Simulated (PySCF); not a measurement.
**Multinuclear NMR of C$_{7}$H$_{6}$N$_{2}$**

Molfile (atoms numbered from 1):
```
C7H6N2
     RDKit          3D

 15 16  0  0  0  0  0  0  0  0999 V2000
    1.7491    0.5179    0.7902 C   0  0  0  0  0  0  0  0  0  0  0  0
    1.5467   -0.8921    0.8116 C   0  0  0  0  0  0  0  0  0  0  0  0
    0.4110   -1.4296    0.3142 C   0  0  0  0  0  0  0  0  0  0  0  0
   -0.5491   -0.6072   -0.2133 N   0  0  0  0  0  0  0  0  0  0  0  0
   -1.7605   -0.8829   -0.7686 C   0  0  0  0  0  0  0  0  0  0  0  0
   -2.3723    0.2137   -1.1515 N   0  0  0  0  0  0  0  0  0  0  0  0
   -1.5527    1.2470   -0.8462 C   0  0  0  0  0  0  0  0  0  0  0  0
   -0.3925    0.7830   -0.2538 C   0  0  0  0  0  0  0  0  0  0  0  0
    0.7967    1.3356    0.2670 C   0  0  0  0  0  0  0  0  0  0  0  0
    2.6654    0.9306    1.1925 H   0  0  0  0  0  0  0  0  0  0  0  0
    2.2996   -1.5489    1.2261 H   0  0  0  0  0  0  0  0  0  0  0  0
    0.1963   -2.4895    0.3004 H   0  0  0  0  0  0  0  0  0  0  0  0
   -2.1342   -1.8906   -0.8639 H   0  0  0  0  0  0  0  0  0  0  0  0
   -1.8181    2.2709   -1.0585 H   0  0  0  0  0  0  0  0  0  0  0  0
    0.9263    2.4102    0.2389 H   0  0  0  0  0  0  0  0  0  0  0  0
  1  2  1  0
  2  3  2  0
  3  4  1  0
  4  5  1  0
  5  6  2  0
  6  7  1  0
  7  8  2  0
  8  9  1  0
  9  1  2  0
  8  4  1  0
  1 10  1  0
  2 11  1  0
  3 12  1  0
  5 13  1  0
  7 14  1  0
  9 15  1  0
M  END
```

PySCF 2.14.0 with density-fitted response routines calculation with geometry: PBE0-D3(BJ)/def2-TZVP and shieldings: GIAO B97-2/pcSseg-2; isolated molecule, relativity neglected, one computed conformer.

What are the ¹⁵N shifts?

Results:


| atoms | environment | σ (ppm) | δ (ppm) |
| --- | --- | --- | --- |
| N6 | pyridine-type nitrogen of an azole | -53.1 | -100.9 |
| N4 | pyrrole-type ring nitrogen | 38.5 | -185.2 |

Shieldings were converted by a linear fit to measured shifts: ¹⁵N: δ = -149.73 − 0.920σ (rms 6.4 ppm, 44 shifts vs CH3NO2, solution or neat liquid). A few per cent of atoms miss by over 2 rms, more outside the fitted compound classes.

On a 300 MHz spectrometer ¹⁵N resonates near 30.4 MHz, so 1 ppm is 30.4 Hz.

Timing: the B97-2/pcSseg-2 NMR shielding run behind this (15 atoms in its input) took 2.2 min of wall time on 2 threads of Intel Xeon at 2.5 GHz, with a peak memory of 2.7 GiB. The host was shared with other jobs, which can slow a run.
